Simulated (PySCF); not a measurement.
H4FNOSi, singlet, geometry from GFN2-xTB; BHANDHLYP/6-31G (PySCF).

This input is right and runs as meant.

Input for PySCF:
```python
from pyscf import gto, scf, dft

mol = gto.M(
    atom='''
Si   -0.07646868   -0.15835313   -0.30364867
N     1.53053223   -0.47889013    0.17408715
O    -0.36470058    1.42730071   -0.48707029
F    -1.00918764   -0.67716079    0.90357805
H    -0.43788069   -0.92866293   -1.47430814
H     2.29377977   -0.08894408   -0.34986159
H     1.75190987   -0.51241133    1.15541507
H    -1.25067967    1.77523447   -0.53441416
''',
    basis='6-31g',
    verbose=4,
)

mf = dft.RKS(mol)
mf.xc = 'bhandhlyp'
mf.kernel()
```

It converges to -521.58826 Eh.

Edit:
```diff
 mf = dft.RKS(mol)
-mf.xc = 'bhandhlyp'
+mf.xc = '0.5*HF + 0.5*B88 + LYP'
 mf.kernel()
```

**Question.** Predict the outcome of the edited job.

**Answer.** The text has no comma between exchange and correlation. The program stops before any SCF cycle: `KeyError: "LibXCFunctional: name 'LYP' not found."`.

Edit:
```diff
 mf = dft.RKS(mol)
-mf.xc = 'bhandhlyp'
+mf = mf.define_xc_('0.5*HF + 0.5*B88, LYP', xctype='GGA')
 mf.kernel()
```

**Question.** Predict the outcome of the edited job.

**Answer.** The hybrid was given through define_xc_ with an HF term. The run ends without an error, but the exact-exchange term is dropped: -498.41242 Eh against -521.58826 Eh for the correct input.

Edit:
```diff
 mf = dft.RKS(mol)
-mf.xc = 'bhandhlyp'
+mf.xc = '50*HF + 0.5*B88, LYP'
 mf.kernel()
```

**Question.** What happens when this is run?

**Answer.** Exact exchange was typed in per cent. The run ends without an error, but with the wrong result: -3318.78200 Eh against -521.58826 Eh for the correct input (-2797.19 Eh). Signs: functional in use 50*HF + 0.5*B88, LYP in place of bhandhlyp.
